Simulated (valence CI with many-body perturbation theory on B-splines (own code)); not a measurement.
**E1 transitions of Rf**

Method: relativistic CI+MBPT: four valence electrons over a frozen Dirac-Fock core [Rn] 5f14, a basis of 9 s, 9 p, 10 d, 8 f, 5 g, 3 h, 1 i functions for each j, with the one-electron correlation potential Σ1, the two-electron term Σ2, the three-electron term Σ3, Breit, model QED; selected CI, second order for the rest, scaled by the run's own slope (own B-spline code, finite nucleus).

For open d shells near neutrality this method errs by about 400 cm⁻¹ on average, and by 1,000 to 3,000 in the worst levels. Among the levels kept, up to 400 cm⁻¹ of a level comes from second order outside the variational space, and about a tenth of that is noise between levels of different J, which matters for small intervals.

Lines 1 to 50 of 231 in falling wavelength, among levels below 37290 cm⁻¹, chosen from the strongest by gf and those to the six lowest levels. Wavelengths and rates use the calculated energies, so an error of 400 cm⁻¹ moves a line at 2384 nm by 9.5 % and its rate by three times that or more. Electric multipoles are in the length gauge, E1 and E2 with the static RPA response of the core. Weak lines are less certain than strong ones. Lines between different terms over intervals too small for the method are left out, as are lines whose strength nearly cancels. The highest levels of a list are the least certain.

Names give the largest LS component (configuration and term), which can be under half, so a name can repeat, a term be missing and a line seem to break the LS rules; names also repeat where a configuration has a term twice. Letters in brackets count levels of one name in rising energy.

```
λ vac (nm)              Upper              Lower   A (s⁻¹)  log gf  Branch %
      2384      6d7s²7p ³D°_1        6d²7s² ³P_0  3.07e+04   -2.10       1.7
      2154      6d7s²8p ³F°_2        7s²7p² ³P_1  1.12e+05   -1.41       0.7
      2148  6d7s²7p ³P°_2 [a]    6d²7s² ³P_2 [a]  8.51e+04   -1.53      36.9
      2141      6d²7s7p ⁵D°_3         6d³7s ³G_3  1.18e+05   -1.24       1.0
      2080      6d7s²7p ³F°_3    6d²7s² ³P_2 [a]  7.51e+03   -2.47       2.5
      2053       6d7s²8s ³D_2      6d7s²7p ¹F°_3  1.80e+05   -1.25       0.2
      2000      6d²7s7p ⁵D°_4         6d³7s ⁵P_3  6.24e+04   -1.47       0.3
      1980      6d²7s7p ³F°_2       6d7s²8s ³D_1  3.93e+05   -0.94       1.0
      1979      6d²7s7p ⁵S°_2        7s²7p² ³P_1  2.09e+05   -1.21       1.5
      1934      6d²7s7p ³H°_4         6d³7s ³G_4  2.55e+05   -0.89       5.8
      1900  6d²7s7p ⁵G°_5 [a]         6d³7s ⁵F_4  7.36e+04   -1.36       2.2
      1797      6d²7s7p ⁵S°_2         6d³7s ⁵P_3  1.37e+05   -1.48       1.0
      1746  6d²7s7p ⁵D°_1 [b]     6d³7s ⁵P_2 [a]  3.18e+05   -1.36       0.7
      1725      6d7s²8p ³D°_1       6d7s²8s ³D_2  3.37e+06   -0.35       5.1
      1719      6d²7s7p ⁵D°_2     6d³7s ⁵P_2 [a]  1.70e+05   -1.42       0.5
      1706      6d7s²8p ³F°_2       6d7s²8s ³D_2  4.64e+06    0.01      27.6
      1650  6d²7s7p ⁵F°_3 [a]         6d³7s ⁵F_3  3.09e+05   -1.05       1.2
      1584      6d²7s7p ⁵D°_3       6d7s²8s ³D_2  1.65e+05   -1.36       1.4
      1577      6d7s²8p ³D°_1       6d7s²8s ³D_1  3.57e+06   -0.40       5.4
      1576      6d²7s7p ⁵F°_2         6d³7s ⁵F_2  5.52e+05   -0.99       2.4
      1561      6d7s²8p ³F°_2       6d7s²8s ³D_1  2.57e+06   -0.33      15.3
      1561      6d²7s7p ³D°_1       6d7s²8s ³D_2  5.09e+05   -1.25       1.1
      1545      6d²7s7p ⁵F°_1         6d³7s ⁵F_1  6.67e+05   -1.14       2.3
      1467      6d²7s7p ⁵S°_2       6d7s²8s ³D_1  1.02e+06   -0.79       7.2
      1397       6d7s²8s ³D_2      6d²7s7p ⁵G°_3  2.75e+05   -1.40       0.3
      1393  6d7s²7p ³P°_2 [a]        6d²7s² ³F_3  6.61e+04   -2.02      28.6
      1376      6d²7s7p ⁵F°_4         6d³7s ⁵F_4  1.10e+06   -0.55      21.4
      1367   6d7s²8s ³D_3 [b]  6d²7s7p ⁵F°_3 [a]  2.41e+05   -1.32       0.4
      1365      6d7s²7p ³F°_3        6d²7s² ³F_3  2.77e+05   -1.27      93.1
      1279      6d²7s7p ⁵F°_2         6d³7s ⁵F_1  3.00e+05   -1.43       1.3
      1279         6d³7s ³F_2      6d7s²7p ¹P°_1  3.09e+05   -1.42       2.7
      1257      6d²7s7p ⁵D°_4         6d³7s ⁵F_5  1.79e+06   -0.42       7.2
      1231      6d7s²7p ³D°_2    6d²7s² ³P_2 [a]  1.58e+05   -1.75       4.3
      1227      6d7s²8p ³F°_2     6d³7s ⁵P_2 [a]  9.77e+05   -0.96       5.8
      1211      6d²7s7p ⁵S°_2         6d³7s ⁵P_1  1.13e+06   -0.91       8.0
      1206      6d7s²7p ¹P°_1        6d²7s² ¹S_0  5.28e+05   -1.46       1.8
      1193  6d²7s7p ⁵F°_3 [b]         6d³7s ⁵F_3  1.01e+06   -0.82       3.5
      1192      6d²7s7p ³D°_1         6d³7s ⁵P_1  5.48e+05   -1.46       1.2
      1180  6d²7s7p ⁵G°_5 [b]         6d³7s ⁵F_5  1.41e+06   -0.49      21.3
      1168      6d²7s7p ⁵S°_2     6d³7s ⁵P_2 [a]  4.94e+05   -1.30       3.5
      1150      6d²7s7p ³D°_1     6d³7s ⁵P_2 [a]  6.10e+05   -1.44       1.3
      1135       6d7s²8s ¹D_2      6d7s²7p ¹P°_1  2.65e+06   -0.59       3.5
      1120  6d7s²7p ³P°_2 [b]    6d²7s² ³P_2 [b]  1.60e+06   -0.82      43.6
      1099      6d7s²7p ³D°_1        6d²7s² ³F_2  1.77e+06   -1.02      98.3
      1072      6d7s²7p ³P°_1        6d²7s² ³P_1  1.05e+06   -1.27      22.5
      1069      6d²7s7p ³G°_3         6d³7s ⁵F_4  2.24e+06   -0.57      11.7
      1049      6d²7s7p ³H°_4         6d³7s ⁵F_5  3.75e+05   -1.25       8.5
      1029      6d7s²7p ³P°_0        6d²7s² ³P_1  3.96e+06   -1.20     100.0
      1027      6d²7s7p ⁵D°_2         6d³7s ⁵F_3  4.06e+06   -0.49      11.7
      1025      6d²7s7p ³D°_2         6d³7s ⁵F_2  6.37e+05   -1.30       2.0
```

Run time: a run of the calculation behind this needed 12 min on one thread of Intel Xeon at 2.3 GHz. The host was shared with other jobs, which can slow a run.
